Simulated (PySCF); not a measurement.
# Electron correlation in Mg (magnesium, neutral)

[Ne] 3s1 4s1, high-spin 3S determinant (an excited configuration). All numbers are calculated (PySCF 2.14, scalar relativity by spin-free X2C-1e, in x2c-QZVPPall with one added diffuse shell each of s, p, d, f type (10s7p6d3f, 82 functions)). Frozen: [Ne]; 2 electrons correlated.

With two correlated electrons CCSD is exact within the correlated space (frozen core and kept virtual orbitals).

```tsv
level	correlation energy (mhartree)
CCSD	-4.28
```

Diagnostics: T1 = 0.017, D1 = 0.0339, largest double amplitude 0.054.

The outer electron is Rydberg-like, and this basis confines it to a smaller radius and binds it less than a complete one would.

Cost of the coupled-cluster step: 6.1 s of wall time on 1 thread of Neoverse-V1 (shared host), for 2 correlated electrons.

Iterations:

```
CC2 = 0
CCSD nocc = (np.int64(2), np.int64(0)), nmo = (77, 77)
frozen orbitals [[0, 1, 2, 3, 4], [0, 1, 2, 3, 4]]
max_cycle = 100
direct = 0
conv_tol = 1e-08
conv_tol_normt = 1e-06
diis_space = 8
diis_start_cycle = 0
Init t2, MP2 energy = -0.00196200025700709
Init E_corr(UCCSD) = -0.00196200026600273
cycle = 1  E_corr(UCCSD) = -0.00293711059601993  dE = -0.00097511033  norm(t1,t2) = 0.0327178
cycle = 2  E_corr(UCCSD) = -0.00347753698588377  dE = -0.00054042639  norm(t1,t2) = 0.0201718
cycle = 3  E_corr(UCCSD) = -0.0042923215189449  dE = -0.000814784533  norm(t1,t2) = 0.0126165
cycle = 4  E_corr(UCCSD) = -0.00427371445417108  dE = 1.86070648e-05  norm(t1,t2) = 0.00113953
cycle = 5  E_corr(UCCSD) = -0.00427840422161773  dE = -4.68976745e-06  norm(t1,t2) = 0.000128902
cycle = 6  E_corr(UCCSD) = -0.00427652636957481  dE = 1.87785204e-06  norm(t1,t2) = 3.02661e-05
cycle = 7  E_corr(UCCSD) = -0.00427687086767905  dE = -3.44498104e-07  norm(t1,t2) = 9.4513e-06
cycle = 8  E_corr(UCCSD) = -0.00427687199757986  dE = -1.12990081e-09  norm(t1,t2) = 4.35034e-06
cycle = 9  E_corr(UCCSD) = -0.00427692891730958  dE = -5.69197297e-08  norm(t1,t2) = 3.73686e-06
cycle = 10  E_corr(UCCSD) = -0.00427694567426053  dE = -1.6756951e-08  norm(t1,t2) = 4.96911e-07
cycle = 11  E_corr(UCCSD) = -0.00427694582465367  dE = -1.50393134e-10  norm(t1,t2) = 1.27238e-07
UCCSD converged
E(UCCSD) = -199.7710429583453  E_corr = -0.004276945824653668
```
